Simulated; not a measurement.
Correlation energies from several functionals, in hartree. Species: P3+ [Ne] 3s2; As [Ar] 3d10 4s2 4p3; Sr+ [Kr] 5s1; Fr+ [Rn]; P [Ne] 3s2 3p3. Method: non-relativistic Kohn-Sham, exchange-only B88, spin-polarised, spherical densities, point nucleus; computed with a radial shooting solver on a logarithmic mesh with Libxc functionals. Every spin shell is full or empty, so the densities are truly spherical. Functionals are evaluated on that one density, not self-consistently.

| functional | P3+ | As | Sr+ | Fr+ | P |
|---|---|---|---|---|---|
| PW92 | -1.0002 | -2.9252 | -3.4016 | -9.0589 | -1.1118 |
| Chachiyo | -0.98301 | -2.8803 | -3.3540 | -8.9625 | -1.0893 |
| LYP | -0.51026 | -1.5557 | -1.8079 | -4.6943 | -0.56682 |
| P86 | -0.50707 | -1.7706 | -2.0788 | -6.0221 | -0.59444 |
| AM05 | -0.90101 | -2.7002 | -3.1464 | -8.5471 | -1.0060 |
| TPSS | -0.44559 | -1.5584 | -1.8254 | -5.3567 | -0.52852 |
| r2SCAN | -0.45112 | -1.5793 | -1.8411 | -5.4017 | -0.52763 |
| B95 | -0.53654 | -1.8571 | -2.2068 | -6.6671 | -0.59971 |

Time and hardware: 5 timed runs behind this took 0.16 to 0.43 s of wall time each (median 0.27 s), on one thread (processor not recorded).
